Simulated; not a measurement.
System: C3H11NOSi, net charge 0, singlet state. SMILES: CCCO[SiH2]N
Coordinates optimised at B3LYP-D3(BJ)/def2-TZVP:
```
C
H 1 1.0979
H 1 1.0979 2 107.30
O 1 1.4215 2 110.03 3 119.69
C 1 1.5175 2 109.88 3 -119.43
H 5 1.0930 1 108.45 2 -63.32
H 5 1.0930 6 106.70 1 116.64
C 5 1.5258 6 110.41 7 120.01
H 8 1.0907 5 111.11 6 -58.88
H 8 1.0927 9 107.63 5 -122.12
H 8 1.0927 9 107.63 10 -115.76
Si 4 1.6499 1 123.46 2 -59.01
N 12 1.7063 4 112.50 1 180.00
H 13 1.0076 12 120.85 4 73.98
H 13 1.0076 14 111.21 12 150.76
H 12 1.4828 4 108.67 1 60.32
H 12 1.4828 16 110.78 4 119.32
```

Property: atomisation energy (electronic, to ground-state atoms); the coupled-cluster value holds the core correlation from cc-pwCVTZ, in eV. Valence correlation only, unless marked. UHF or UKS for open shells. Spin-orbit coupling is left out. Non-relativistic. CBS marks a two-point X^-3 extrapolation of the correlation energy; Hartree-Fock from the larger set.

Level to compare with: CCSD(T)/CBS(cc-pV(T+d)Z,cc-pV(Q+d)Z) plus the core term, 66.77 eV. It is a level with limits of its own, and the differences hold the functionals' basis error too.

Q: Rank these functionals by how close they come to CCSD(T)/CBS(cc-pV(T+d)Z,cc-pV(Q+d)Z), closest first: revPBE/def2-TZVPD; HSE06/def2-TZVPD; r2SCAN0/def2-TZVPD.

A: HSE06/def2-TZVPD (screened hybrid, 66.20 eV, difference -0.57), r2SCAN0/def2-TZVPD (hybrid meta-GGA, 65.52 eV, difference -1.25), revPBE/def2-TZVPD (GGA, 64.77 eV, difference -2.00)
